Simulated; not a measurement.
An input meant for TiCp2(CN)2 (C12H10N2Ti) (charge 0, singlet; with a point charge).

```yaml
crystal:
  periodic: [false, false, false]
  atoms:
    - {symbol: Ti, position_ang: [0.305501, 0.034358, -0.000036]}
    - {symbol: C, position_ang: [-1.529523, 0.281117, 1.460977]}
    - {symbol: C, position_ang: [-0.523980, 1.174164, 1.917024]}
    - {symbol: C, position_ang: [0.599226, 0.397395, 2.337523]}
    - {symbol: C, position_ang: [0.281040, -0.976430, 2.152704]}
    - {symbol: C, position_ang: [-1.026066, -1.052772, 1.585848]}
    - {symbol: H, position_ang: [-2.517834, 0.564234, 1.080469]}
    - {symbol: H, position_ang: [-0.576719, 2.269426, 1.914370]}
    - {symbol: H, position_ang: [1.552796, 0.795832, 2.702681]}
    - {symbol: H, position_ang: [0.933032, -1.824624, 2.385513]}
    - {symbol: H, position_ang: [-1.557389, -1.975109, 1.321927]}
    - {symbol: C, position_ang: [-1.412809, -0.647868, -1.460668]}
    - {symbol: C, position_ang: [-0.218792, -1.256241, -1.930520]}
    - {symbol: C, position_ang: [0.672675, -0.219075, -2.342970]}
    - {symbol: C, position_ang: [0.021875, 1.029772, -2.142377]}
    - {symbol: C, position_ang: [-1.259739, 0.771221, -1.572810]}
    - {symbol: H, position_ang: [-2.297245, -1.173206, -1.081733]}
    - {symbol: H, position_ang: [0.003286, -2.329872, -1.941834]}
    - {symbol: H, position_ang: [1.694983, -0.361981, -2.711834]}
    - {symbol: H, position_ang: [0.441155, 2.016277, -2.365663]}
    - {symbol: H, position_ang: [-2.004348, 1.528509, -1.299732]}
    - {symbol: C, position_ang: [1.530393, 1.735193, -0.001538]}
    - {symbol: N, position_ang: [2.231574, 2.685335, 0.023004]}
    - {symbol: C, position_ang: [1.879403, -1.349532, -0.001016]}
    - {symbol: N, position_ang: [0.305501, 0.334358, -0.000036]}
basis:
  gaussian: {orbitals: 6-31G, point_charges: [{charge: -1.00, position_ang: [6.474, 0.305, 0.509]}]}
hamiltonian: {xc: {name: PBE0-DH}}
scf: {omitted_lower_state_checks: [starts]}
```

```sh
$ dft run in.yaml --threads 2 --pin off --events-out ev --progress --plain --max-ram 32768MiB --backend cuda --devices 0, --max-vram 18GiB
```

Output, abridged:

```
Functional definition: PBE0-DH
2515 factors; integrals over basis functions are off by at most 1.8e-4 eV
mean field evaluation 1: about -36976.5580 eV, gradient 2.2e2 eV
mean field evaluation 2: about -36979.0688 eV, gradient 2.2e2 eV
mean field evaluation 4: about -37049.1417 eV, gradient 1.3e2 eV
mean field evaluation 8: about -37051.9191 eV, gradient 1.2e2 eV
mean field evaluation 16: about -37098.3533 eV, gradient 1.4e0 eV
mean field -37098.84282247 eV, -1363.3573272270 hartree, gradient 2.2e-6 eV, S^2 0.000000; 0 other end points of the search recorded, 0 dependent functions left out; unrestricted orbitals would lower it
19 core orbitals not correlated: weight in the atoms' cores, before any rotation towards them, 0.989 or more for the frozen orbitals, at most 0.006 for the correlated occupied ones
reference -37098.84287158 eV, -1363.3573290315 hartree; 40, 40 occupied and 116, 116 virtual orbitals, 2515 factors
second order -55.44781456 eV of doubles, -0.00000000 eV of singles
Total energy: -37105.77384840 eV, -1363.6120377317 hartree
Checks for a lower state left out: starts
```

Question: Something in this input is off. What?

Answer: One atom was put on top of another. The run converged. The result belongs to that input, not to the species as meant. The restricted singlet is unstable: a solution with broken spin symmetry lies lower.

Cost: the run behind this (25 atoms in its input) took 19 s of wall time on one NVIDIA H100 GPU, with 2 threads of AMD EPYC 7R13. The host and GPU were shared, and the program was a development build.
